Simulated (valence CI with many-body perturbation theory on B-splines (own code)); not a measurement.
# E1 line list for Ds76+

Calculated by relativistic CI+MBPT: six valence electrons over a frozen Dirac-Fock core [Ar] 3d10, radial functions for each j: 9 s, 9 p, 8 d, 6 f, 3 g, 1 h, with the one-electron correlation potential Σ1, the two-electron term Σ2, the three-electron term Σ3, Breit, model QED; selected CI, second order for the rest, scaled by the run's own slope (own B-spline code, finite nucleus).

The last digits are not significant, and no measured levels were compared; by estimate large intervals hold to a few tenths of a per cent, small ones and those within an open d or f shell to about a per cent. Among the levels kept, up to 900 cm⁻¹ of a level comes from second order outside the variational space, and about a tenth of that is noise between levels of different J, which matters for small intervals.

Lines 101 to 150 of 171 in falling wavelength, among levels below 1166.0 eV, chosen from the strongest by gf and those to the six lowest levels. Wavelengths and rates use the calculated energies. Electric multipoles are in the length gauge with retardation, E1 and E2 with the static RPA response of the core. Weak lines are less certain than strong ones. Lines between different terms over intervals too small for the method are left out, as are lines whose strength nearly cancels. The highest levels of a list are the least certain.

Levels are named by their leading jj configuration (3d3/2^4 stands for four electrons in 3d with j = 3/2), which in mixed levels can hold well under half, so a name can repeat and another be missing. Letters in brackets count levels of one name in rising energy.

| λ vac (nm) | Upper | Lower | A (s⁻¹) | S (a.u.) with core polarisation | S without |
| --- | --- | --- | --- | --- | --- |
| 2.742 | (4s^2 4p1/2^2 4d5/2^2) J=4 | (4s^2 4p1/2^2 4p3/2 4d5/2) J=3 | 3.36e+12 | 3.08e-01 | 3.19e-01 |
| 2.733 | (4s^2 4p1/2^2 4d3/2 4d5/2) J=4 | (4s^2 4p1/2^2 4p3/2 4d3/2) J=3 | 4.10e+11 | 3.71e-02 | 3.85e-02 |
| 2.720 | (4s^2 4p1/2^2 4p3/2 4d5/2) J=2 | (4s^2 4p1/2^2 4p3/2^2) J=2 | 1.27e+12 | 6.30e-02 | 6.54e-02 |
| 2.716 | (4s^2 4p1/2^2 4d5/2^2) J=2 | (4s^2 4p1/2^2 4p3/2 4d5/2) J=3 | 4.77e+11 | 2.36e-02 | 2.45e-02 |
| 2.705 | (4s^2 4p1/2^2 4d3/2 4d5/2) J=3 | (4s^2 4p1/2^2 4p3/2 4d3/2) J=2 | 7.19e+11 | 4.92e-02 | 5.10e-02 |
| 2.705 | (4s^2 4p1/2^2 4d3/2 4d5/2) J=2 | (4s^2 4p1/2^2 4p3/2 4d3/2) J=3 | 3.24e+10 | 1.58e-03 | 1.64e-03 |
| 2.703 | (4s^2 4p1/2^2 4d3/2 4d5/2) J=2 | (4s^2 4p1/2^2 4p3/2 4d3/2) J=1 | 6.30e+11 | 3.07e-02 | 3.19e-02 |
| 2.672 | (4s^2 4p1/2^2 4d3/2 4d5/2) J=1 | (4s^2 4p1/2^2 4p3/2 4d3/2) J=1 | 9.21e+11 | 2.60e-02 | 2.70e-02 |
| 2.670 | (4s^2 4p1/2^2 4d5/2^2) J=0 | (4s^2 4p1/2^2 4p3/2 4d5/2) J=1 | 4.06e+12 | 3.82e-02 | 3.96e-02 |
| 2.670 | (4s^2 4p1/2^2 4p3/2 4d5/2) J=1 | (4s^2 4p1/2^2 4p3/2^2) J=0 | 1.98e+12 | 5.57e-02 | 5.78e-02 |
| 2.662 | (4s^2 4p1/2^2 4d3/2 4d5/2) J=1 | (4s^2 4p1/2^2 4p3/2 4d3/2) J=0 | 9.77e+11 | 2.73e-02 | 2.83e-02 |
| 2.662 | (4s^2 4p1/2^2 4d3/2 4d5/2) J=2 | (4s^2 4p1/2^2 4p3/2 4d3/2) J=2 | 9.74e+11 | 4.53e-02 | 4.70e-02 |
| 2.642 | (4s 4p1/2^2 4p3/2^3) J=2 | (4s^2 4p1/2^2 4d3/2^2) J=2 | 7.36e+09 | 3.35e-04 | 3.47e-04 |
| 2.631 | (4s^2 4p1/2^2 4d3/2 4d5/2) J=1 | (4s^2 4p1/2^2 4p3/2 4d3/2) J=2 | 1.15e+11 | 3.11e-03 | 3.23e-03 |
| 2.622 | (4s^2 4p1/2^2 4p3/2 4d5/2) J=3 | (4s^2 4p1/2^2 4p3/2^2) J=2 | 3.48e+12 | 2.17e-01 | 2.25e-01 |
| 2.619 | (4s^2 4p1/2^2 4d5/2^2) J=2 | (4s^2 4p1/2^2 4p3/2 4d5/2) J=2 | 2.35e+12 | 1.04e-01 | 1.08e-01 |
| 2.617 | (4s 4p1/2^2 4p3/2^3) J=1 | (4s^2 4p1/2^2 4d3/2^2) J=0 | 1.34e+10 | 3.56e-04 | 3.69e-04 |
| 2.594 | (4s^2 4p1/2^2 4d5/2^2) J=4 | (4s^2 4p1/2^2 4p3/2 4d5/2) J=4 | 9.04e+11 | 7.01e-02 | 7.27e-02 |
| 2.592 | (4s^2 4p1/2^2 4p3/2 4f5/2) J=3 | (4s^2 4p1/2^2 4p3/2 4d3/2) J=3 | 9.18e+10 | 5.52e-03 | 5.73e-03 |
| 2.587 | (4s^2 4p1/2^2 4d3/2 4f5/2) J=2 | (4s^2 4p1/2^2 4d3/2^2) J=2 | 9.65e+11 | 4.12e-02 | 4.28e-02 |
| 2.583 | (4s^2 4p1/2^2 4p3/2 4d5/2) J=1 | (4s^2 4p1/2^2 4p3/2^2) J=2 | 2.22e+11 | 5.66e-03 | 5.88e-03 |
| 2.567 | (4s^2 4p1/2^2 4p3/2 4f5/2) J=2 | (4s^2 4p1/2^2 4p3/2 4d3/2) J=3 | 6.68e+10 | 2.79e-03 | 2.90e-03 |
| 2.566 | (4s^2 4p1/2^2 4p3/2 4f5/2) J=2 | (4s^2 4p1/2^2 4p3/2 4d3/2) J=1 | 1.55e+12 | 6.45e-02 | 6.70e-02 |
| 2.554 | (4s^2 4p1/2^2 4d3/2 4f5/2) J=1 | (4s^2 4p1/2^2 4d3/2^2) J=0 | 1.51e+12 | 3.72e-02 | 3.86e-02 |
| 2.553 | (4s^2 4p1/2^2 4p3/2 4f5/2) J=3 | (4s^2 4p1/2^2 4p3/2 4d3/2) J=2 | 2.19e+12 | 1.26e-01 | 1.30e-01 |
| 2.548 | (4s^2 4p1/2^2 4p3/2 4f5/2) J=1 | (4s^2 4p1/2^2 4p3/2 4d3/2) J=1 | 6.73e+11 | 1.65e-02 | 1.71e-02 |
| 2.539 | (4s^2 4p1/2^2 4p3/2 4f5/2) J=1 | (4s^2 4p1/2^2 4p3/2 4d3/2) J=0 | 7.91e+11 | 1.92e-02 | 1.99e-02 |
| 2.528 | (4s^2 4p1/2^2 4p3/2 4f5/2) J=2 | (4s^2 4p1/2^2 4p3/2 4d3/2) J=2 | 2.08e+11 | 8.30e-03 | 8.61e-03 |
| 2.522 | (4s^2 4p1/2^2 4d3/2 4f5/2) J=3 | (4s^2 4p1/2^2 4d3/2^2) J=2 | 2.57e+12 | 1.43e-01 | 1.48e-01 |
| 2.511 | (4s^2 4p1/2^2 4p3/2 4f5/2) J=1 | (4s^2 4p1/2^2 4p3/2 4d3/2) J=2 | 8.51e+10 | 1.99e-03 | 2.07e-03 |
| 2.508 | (4s^2 4p1/2^2 4p3/2 4f5/2) J=4 | (4s^2 4p1/2^2 4p3/2 4d3/2) J=3 | 3.47e+12 | 2.43e-01 | 2.52e-01 |
| 2.468 | (4s^2 4p1/2^2 4d3/2 4f5/2) J=1 | (4s^2 4p1/2^2 4d3/2^2) J=2 | 1.94e+11 | 4.31e-03 | 4.48e-03 |
| 2.377 | (4s^2 4p1/2 4p3/2^2 4d3/2) J=1 | (4s^2 4p1/2^2 4d3/2^2) J=0 | 4.40e+09 | 8.75e-05 | 9.11e-05 |
| 2.329 | (4s^2 4p1/2^2 4p3/2 4f7/2) J=3 | (4s^2 4p1/2^2 4p3/2 4d3/2) J=3 | 3.14e+09 | 1.37e-04 | 1.42e-04 |
| 2.321 | (4s^2 4p1/2^2 4p3/2 4f7/2) J=4 | (4s^2 4p1/2^2 4p3/2 4d3/2) J=3 | 2.07e+11 | 1.15e-02 | 1.19e-02 |
| 2.305 | (4s^2 4p1/2 4p3/2^2 4d3/2) J=2 [a] | (4s^2 4p1/2^2 4d3/2^2) J=2 | 4.63e+09 | 1.40e-04 | 1.45e-04 |
| 2.297 | (4s^2 4p1/2^2 4d3/2 4f7/2) J=3 | (4s^2 4p1/2^2 4d3/2^2) J=2 | 7.20e+09 | 3.02e-04 | 3.13e-04 |
| 2.297 | (4s^2 4p1/2^2 4p3/2 4f7/2) J=3 | (4s^2 4p1/2^2 4p3/2 4d3/2) J=2 | 9.49e+09 | 3.97e-04 | 4.13e-04 |
| 2.275 | (4s^2 4p1/2 4p3/2^2 4d3/2) J=3 [a] | (4s^2 4p1/2^2 4d3/2^2) J=2 | 3.30e+10 | 1.34e-03 | 1.40e-03 |
| 2.275 | (4s^2 4p1/2 4p3/2^3) J=1 | (4s^2 4p1/2^2 4p3/2 4d3/2) J=1 | 7.10e+09 | 1.24e-04 | 1.29e-04 |
| 2.271 | (4s^2 4p1/2^2 4p3/2 4f7/2) J=2 | (4s^2 4p1/2^2 4p3/2 4d3/2) J=3 | 3.84e+09 | 1.11e-04 | 1.16e-04 |
| 2.270 | (4s^2 4p1/2^2 4p3/2 4f7/2) J=2 | (4s^2 4p1/2^2 4p3/2 4d3/2) J=1 | 6.43e+09 | 1.85e-04 | 1.93e-04 |
| 2.268 | (4s^2 4p1/2 4p3/2^3) J=1 | (4s^2 4p1/2^2 4p3/2 4d3/2) J=0 | 7.69e+09 | 1.33e-04 | 1.38e-04 |
| 2.246 | (4s^2 4p1/2 4p3/2^3) J=1 | (4s^2 4p1/2^2 4p3/2 4d3/2) J=2 | 7.14e+08 | 1.20e-05 | 1.25e-05 |
| 2.245 | (4s^2 4p1/2 4p3/2^3) J=2 | (4s^2 4p1/2^2 4p3/2 4d3/2) J=3 | 1.62e+09 | 4.52e-05 | 4.69e-05 |
| 2.244 | (4s^2 4p1/2 4p3/2^3) J=2 | (4s^2 4p1/2^2 4p3/2 4d3/2) J=1 | 3.88e+10 | 1.08e-03 | 1.13e-03 |
| 2.240 | (4s^2 4p1/2^2 4p3/2 4f7/2) J=2 | (4s^2 4p1/2^2 4p3/2 4d3/2) J=2 | 3.18e+09 | 8.81e-05 | 9.17e-05 |
| 2.215 | (4s^2 4p1/2 4p3/2^3) J=2 | (4s^2 4p1/2^2 4p3/2 4d3/2) J=2 | 1.63e+10 | 4.38e-04 | 4.55e-04 |
| 2.156 | (4s^2 4p1/2 4p3/2^2 4d3/2) J=3 [b] | (4s^2 4p1/2^2 4d3/2^2) J=2 | 2.12e+10 | 7.34e-04 | 7.63e-04 |
| 2.143 | (4s^2 4p1/2 4p3/2^2 4d3/2) J=2 [c] | (4s^2 4p1/2^2 4d3/2^2) J=2 | 8.16e+09 | 1.98e-04 | 2.06e-04 |

Time and hardware: the run behind this took 19 min on one thread of Intel Xeon at 2.3 GHz. The host was shared with other jobs, which can slow a run.
